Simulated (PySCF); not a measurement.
An unknown is described by computed data only.

Formula: C3H6F2Si.

| Property | Result |
| --- | --- |
| 1H NMR | chemical shifts (computed TMS as zero) by class: 6.91 (1 H), 5.30 (1 H), 5.21 (2 H), 1.93 (2 H) ppm [GIAO PBE0/pcSseg-1] |
| Rotational structure | rotational constants A, B, C: 6.206, 1.340, 1.259 GHz [GFN2-xTB] |
| XPS | Si2p3/2 107.8, C1s 290.7, C1s 290.8, C1s 292.5, F1s 692.2, F1s 692.9, Si1s 1847.7 eV [ΔSCF SCAN, pcX-2 on the ionised atom, pcseg-1 elsewhere, spin-free X2C, 2p3/2 from a spin–orbit splitting computed afterwards within the 2p shell] |
| UV, strongest line | among the 8 lowest singlet transitions: S3 at 7.33 eV (169 nm, f = 0.217) [TDDFT CAM-B3LYP/def2-SVPD] |
| 13C NMR | chemical shifts (computed TMS as zero) by class: 157.5 (1 C), 112.6 (1 C), 16.4 (1 C) ppm [GIAO PBE0/pcSseg-1] |
| Dipole | 0.84 D [CAM-B3LYP/def2-SVPD] |

Electronic properties: PySCF, gas phase, density fitting. Levels stand in brackets. The structure is a single GFN2-xTB conformer in the gas phase; no vibrational or solvent corrections. NMR values are class means; diastereotopic atoms form classes of their own.

**Question.** What is the compound? Reason from the data.

**Answer.** Numbering: `[F:1]/[CH:2]=[CH:3]\[CH2:4][SiH2:5][F:6]`. Its formula, C3H6F2Si, gives 1 degree of unsaturation: 0 rings and 1 π bond in the structure found. 3 carbons fall into 3 classes; from least to most shielded: vinylic C–F carbon [C2] (157.5 ppm), alkene CH carbon [C3] (112.6 ppm), sp3 carbon bound to silicon [C4] (16.4 ppm). Hydrogen classes from least to most shielded: 1 H on a vinylic C–F carbon, C2 (6.91 ppm), 1 H on an alkene CH carbon, C3 (5.30 ppm), 2 H on a fluorine-bound silicon, Si5 (5.21 ppm), 2 H on an sp3 carbon bound to silicon, C4 (1.93 ppm). The core levels belong to: Si2p3/2 107.8 eV, fluorine-bound silicon [Si5]; C1s 290.7 eV, sp3 carbon bound to silicon [C4]; C1s 290.8 eV, alkene CH carbon [C3]; C1s 292.5 eV, vinylic C–F carbon [C2]; F1s 692.2 eV, silicon-bound fluorine [F6]; F1s 692.9 eV, vinyl fluorine [F1]; Si1s 1847.7 eV, fluorine-bound silicon [Si5]. The optimised geometry has point group C1 and is an asymmetric top. Structure: `F/C=C\C[SiH2]F`. Computed isomers that give other values at the same levels: `C=C(F)C[SiH2]F` (13C chemical shifts (computed TMS as zero) by class: 172.9 (1 C), 95.4 (1 C), 25.9 (1 C) ppm); `C/C(F)=C\[SiH2]F` (13C chemical shifts (computed TMS as zero) by class: 184.5 (1 C), 97.7 (1 C), 21.7 (1 C) ppm); `F/C=C(/F)C[SiH3]` (13C chemical shifts (computed TMS as zero) by class: 165.4 (1 C), 147.5 (1 C), 12.1 (1 C) ppm). The assignments are read from this structure; whether some other isomer fits the data as well wasn't checked.

The values belong to the conformer `[F:1]/[CH:2]=[CH:3]\[CH2:4][SiH2:5][F:6]`: C2–C3–C4–Si5 -99°, C3–C4–Si5–F6 -60°.

Timing: 6 timed runs behind this (inputs of 12 atoms) took 12 to 61 s of wall time each (median 25 s), on one thread of various Arm Neoverse and Intel Xeon processors. For example: PBE0/pcSseg-1 NMR shielding (4 runs), 12 to 30 s each; TDDFT CAM-B3LYP/def2-SVPD, 49 s. Each time covers all that its run computed. The hosts were shared, so the times are rough.
